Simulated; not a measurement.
Reaction (formal exchange of groups at the Si–N bond): `OCN[SiH2]F` + `CCO` → `OC[SiH2]F` + `CNCO`

Gas-phase electronic energies from the program, PBE0-D4/def2-TZVP geometries. CBS: MP2 limit from def2 TZ/QZ plus the TZ coupled-cluster correction, frozen cores. DFT in def2-TZVPP. HSE06 is defined as in plane-wave codes. One conformer a species, not always the lowest.

(1) Is it downhill or uphill in electronic energy at CCSD(T)/CBS, and by how much? (An estimate is asked.)

(2) What do these levels give: LDA (SPW92), r2SCANh-D4, HSE06-D4, B2PLYP, revPBE, HSE06, BHLYP, CAM-B3LYP, LC-ωPBE, MP2/def2-SVP, CCSD/def2-SVP, SCS-MP2/def2-TZVPP? (An estimate is asked.)

Largest T1 diagnostic among the species: 0.011.

Results:

(1) Computed: Uphill: ΔE = +133.1 kJ/mol.

(2) The calculation gave: LDA (SPW92) 126.3, r2SCANh-D4 131.1, HSE06-D4 126.8, B2PLYP 132.4, revPBE 119.6, HSE06 126.0, BHLYP 133.5, CAM-B3LYP 131.6, LC-ωPBE 129.5, MP2/def2-SVP 133.8, CCSD/def2-SVP 128.5, SCS-MP2/def2-TZVPP 134.9 kJ/mol.

Leaving LDA and LC-ωPBE aside and taking each functional with its dispersion term where it has one, the values, not all of them listed here, spread over 13.8 kJ/mol, from revPBE-D4 to BHLYP-D4. LDA lies +4.7 kJ/mol from PBE without D4. At CCSD(T), def2-SVP lies −5.1 kJ/mol from the extrapolated value and def2-TZVPP −0.8 kJ/mol.

Wall times of runs on species here (9 to 11 atoms): revPBE-D4/def2-TZVPP single point (4 runs), 1.8 to 4.3 s each; LC-wPBE/def2-TZVPP single point (3 runs), 3 to 4.7 s each; r2SCANh-D4/def2-TZVPP single point (4 runs), 3.4 to 10 s each; PBE0-D4/def2-TZVP vibrational analysis (4 runs), 63 s to 4.8 min each. They ran on 2 to 4 threads of Arm Neoverse V1 (where recorded). Some hosts were shared, and the program was a development build.
